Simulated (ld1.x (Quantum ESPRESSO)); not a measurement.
Debugging a pseudopotential input (Ba (Z = 56), ld1.x (Quantum ESPRESSO) 7.5)

Command:

```bash
ld1.x < Ba.in > Ba.out
```

Input:

```
&input
   title='Ba', zed=56., rel=2, dft='GGA', iswitch=3,
   config='[Xe] 5d0 6s1.5 6p0', rel_dist='average',
   nld=5, rlderiv=3.00, eminld=-5.0, emaxld=5.0, deld=0.02
 /
 &inputp
   pseudotype=2, tm=.true., lloc=1,
   nlcc=.false.,
   file_pseudopw='Ba.UPF', file_wfcaegen='ae.wfc', file_wfcncgen='nc.wfc', file_beta='beta', file_chi='chi'
 /
3
5S  1  0   2.00   0.00  2.65  2.65  0.0
5D  3  2   0.00   0.00  2.55  2.55  0.0
5P  2  1   6.00   0.00  2.75  2.75  0.0
 &test
   configts(1)='5s2 5p6 5d0 6s1.5 6p0'
 /
```

This is an input that runs to its end, with one change: functional typed as GGA. The unchanged file is no sound one. A Bessel basis up to 400 Ry misses an occupied level by 0.73 Ry, so cutoffs and ghosts were not judged. The potential misses its own reference levels by up to 1.4 eV, so it is not fit for use.

**Question.** How does the run end?

**Answer.** The program refuses the input: "set_dft_from_name: GGA: unrecognized dft".

```
Program LD1 v.7.5

 %%%%%%%%%%%%%%%%%%%%%%%%%%%%%%%%%%%%%%%%%%%%%%%%%%%%%%%%%%%%%%%%%%%%%%%%%%%%%%
     Error in routine set_dft_from_name (1):
     GGA: unrecognized dft
 %%%%%%%%%%%%%%%%%%%%%%%%%%%%%%%%%%%%%%%%%%%%%%%%%%%%%%%%%%%%%%%%%%%%%%%%%%%%%%

     stopping ...
```
